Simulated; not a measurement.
The mean radii <r> (bohr) of the occupied orbitals of an atom or ion are listed with their occupations. Method: scalar-relativistic Kohn-Sham, PBE, spin-polarised, spherical densities, finite nucleus; Fermi nuclear charge, rms radius of each element as measured or else 0.836 A^(1/3) + 0.57 fm; computed with a radial shooting solver on a logarithmic mesh with Libxc functionals.

orbital  occ.      <r>
1s up       1  0.01280
1s down     1  0.01280
2s up       1  0.05371
2s down     1  0.05371
2p up       3  0.05065
2p down     3  0.05065
3s up       1   0.1387
3s down     1   0.1387
3p up       3   0.1439
3p down     3   0.1439
3d up       5   0.1312
3d down     5   0.1312
4s up       1   0.2988
4s down     1   0.2988
4p up       3   0.3236
4p down     3   0.3236
4d up       5   0.3348
4d down     5   0.3348
4f up       7   0.3269
4f down     7   0.3268
5s up       1   0.6109
5s down     1   0.6099
5p up       3   0.6862
5p down     3   0.6845
5d up       5   0.7843
5d down     5   0.7809
6s up       1    1.215
6s down     1    1.216
6p up       2    1.387
5f up       3   0.9846

Name the element and its charge. Open shells, if any, are filled with parallel spins first.

Answer. Z = 96, curium, charge +11: Cm11+ in [Hg] 5f3 6p2. The 1s radius gives Z: for a bare nucleus <r> = (2 gamma + 1)/(2Z) with gamma = sqrt(1 - (Z/c)^2), 0.01264 bohr for Z = 96, and screening makes it slightly larger (0.01280 here). The occupations add up to 85, and the charge is Z minus that.

Timing: the calculation behind this took 0.29 s on one thread (processor not recorded).
